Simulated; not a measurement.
Reactions of CH6OSSi2 (`[SiH3]S[SiH]1CO1`).

Program: an electronic-structure code. Geometries: PBE0-D4/def2-TZVP. ΔE: electronic, gas phase. CBS: MP2 limit from def2 TZ/QZ plus the TZ coupled-cluster correction, frozen cores. This one scheme is used for every species. Functionals use def2-TZVPP. Elements past krypton have def2 core potentials. For Br, Te outer-core shells are correlated without core-valence functions, which leaves a few kJ/mol of doubt a bond. Scalar relativity is left out up to krypton. One conformer a species, not always the lowest.

```json
{"reaction": "`[SiH3]S[SiH]1CO1` + `C[CH2][AlH][OH]` → `C[CH2][AlH][O][SiH3]` + `S[SiH]1CO1`", "CCSD(T)/CBS(def2) (kJ/mol)": "-48"}
{"reaction": "`[SiH3]S[SiH]1CO1` → `O[Si]1(S)C[SiH2]1`", "CCSD(T)/CBS(def2) (kJ/mol)": "-43"}
{"reaction": "`[SiH3]S[SiH]1CO1` + `C[SiH2][TeH]` → `C[SiH2][Te][SiH3]` + `S[SiH]1CO1`", "CCSD(T)/CBS(def2) (kJ/mol)": "?"}
{"reaction": "`[SiH3]S[SiH]1CO1` + HBr → `Br[SiH]1CO1` + `[SiH3]S`", "CCSD(T)/CBS(def2) (kJ/mol)": "?"}
{"reaction": "`[SiH3]S[SiH]1CO1` + `SS` → `SS[SiH]1CO1` + `[SiH3]S`", "CCSD(T)/CBS(def2) (kJ/mol)": "4"}
{"reaction": "`[SiH3]S[SiH]1CO1` + `N[SiH3]` → `[SiH3]N[SiH]1CO1` + `[SiH3]S`", "CCSD(T)/CBS(def2) (kJ/mol)": "-10"}
{"reaction": "`[SiH3]S[SiH]1CO1` + `C[SiH](F)F` → `C[Si](F)(F)[SiH3]` + `S[SiH]1CO1`", "CCSD(T)/CBS(def2) (kJ/mol)": "74"}
{"reaction": "`[SiH3]S[SiH]1CO1` + `NC(N)=O` → `NC(=O)N[SiH3]` + `S[SiH]1CO1`", "CCSD(T)/CBS(def2) (kJ/mol)": "8"}
{"reaction": "`[SiH3]S[SiH]1CO1` → `SC1O[SiH2][SiH2]1`", "CCSD(T)/CBS(def2) (kJ/mol)": "?"}
{"reaction": "`[SiH3]S[SiH]1CO1` + `[OH][Al]([F])[SH]` → `[F][Al]([SH])[O][SiH3]` + `S[SiH]1CO1`", "CCSD(T)/CBS(def2) (kJ/mol)": "-48"}
```

Fill in the missing values. (An estimate is asked.)

The calculation gave: `[SiH3]S[SiH]1CO1` + `C[SiH2][TeH]` → `C[SiH2][Te][SiH3]` + `S[SiH]1CO1`: -4.1 kJ/mol; `[SiH3]S[SiH]1CO1` + HBr → `Br[SiH]1CO1` + `[SiH3]S`: -26.1 kJ/mol; `[SiH3]S[SiH]1CO1` → `SC1O[SiH2][SiH2]1`: +97.4 kJ/mol.

Largest T1 diagnostic: 0.014, for `NC(=O)N[SiH3]`.

Wall-clock times of runs on species here (2 to 14 atoms): PBE0-D4/def2-TZVPP single point (21 runs), 0.5 to 4.4 s each on 2 to 4 threads; PBE0-D4/def2-TZVP relaxation (21 runs), 2.5 s to 2.3 min each on 2 to 4 threads; CCSD(T)/def2-TZVPP single point (21 runs), 0.89 s to 8.8 min each on 2 to 4 threads, plus one NVIDIA H100 GPU for one of the runs; PBE0-D4/def2-TZVP vibrational analysis (17 runs), 3.5 s to 3.3 min each on 2 to 4 threads. They ran on various AMD EPYC, Arm Neoverse and Intel Xeon processors (where recorded). Some hosts and some GPUs were shared with other jobs. The program was a development build.
